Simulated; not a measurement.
The numbers below are computed, except where a source is named.
All-electron atom: neutral fermium in [Rn] 5f11 6d1 7s2 (not the ground configuration).

Code: a radial shooting solver on a logarithmic mesh with Libxc functionals. Model: non-relativistic Kohn-Sham, PBEsol, spin-unpolarised, spherical densities, point nucleus; relativity is left out, which matters for an element this heavy.

Energy parts (hartree):
part                       energy
total                 -31281.4242
kinetic                31275.0998
electron-nucleus      -74227.8715
Hartree                12165.0369
exchange-correlation    -493.6894

Orbitals (lengths in bohr, moments of r in powers of bohr; r(max) is where P^2 peaks):
| orbital | occ. | eigenvalue (hartree) | <1/r> | <r^2> | r(max) |
|---|---|---|---|---|---|
| 1s | 2 | -4388.903 | 99.42 | 0.0003051 | 0.01004 |
| 2s | 2 | -774.2432 | 23.66 | 0.004656 | 0.05419 |
| 2p | 6 | -751.2907 | 23.71 | 0.003410 | 0.04189 |
| 3s | 2 | -200.4604 | 9.387 | 0.02769 | 0.1457 |
| 3p | 6 | -189.0082 | 9.359 | 0.02515 | 0.1363 |
| 3d | 10 | -167.5872 | 9.321 | 0.01887 | 0.1058 |
| 4s | 2 | -52.72804 | 4.323 | 0.1208 | 0.3144 |
| 4p | 6 | -47.28031 | 4.253 | 0.1202 | 0.3103 |
| 4d | 10 | -37.07302 | 4.116 | 0.1168 | 0.2966 |
| 4f | 14 | -22.79645 | 3.910 | 0.1044 | 0.2473 |
| 5s | 2 | -11.58824 | 2.063 | 0.4883 | 0.6317 |
| 5p | 6 | -9.36217 | 1.975 | 0.5249 | 0.6465 |
| 5d | 10 | -5.40359 | 1.779 | 0.6295 | 0.6820 |
| 5f | 11 | -0.71446 | 1.324 | 1.187 | 0.7881 |
| 6s | 2 | -1.56852 | 0.8613 | 2.502 | 1.353 |
| 6p | 6 | -0.95295 | 0.7594 | 3.202 | 1.479 |
| 6d | 1 | -0.12799 | 0.4704 | 9.258 | 2.017 |
| 7s | 2 | -0.13592 | 0.2828 | 21.42 | 3.744 |

The highest occupied level is 6d at -3.483 eV. Summed over all electrons, <r^2> = 103.8 bohr^2, which gives a Langevin (diamagnetic) susceptibility term of -82.2 x 10^-6 cm^3/mol. Virial ratio -V/T = 2.00020. The density falls to 0.001 e/bohr^3 at r = 5.41 bohr. The electron density at the nucleus is 7.235e+05 e/bohr^3.

The calculation behind this took 0.21 s (wall time) on one thread (processor not recorded).
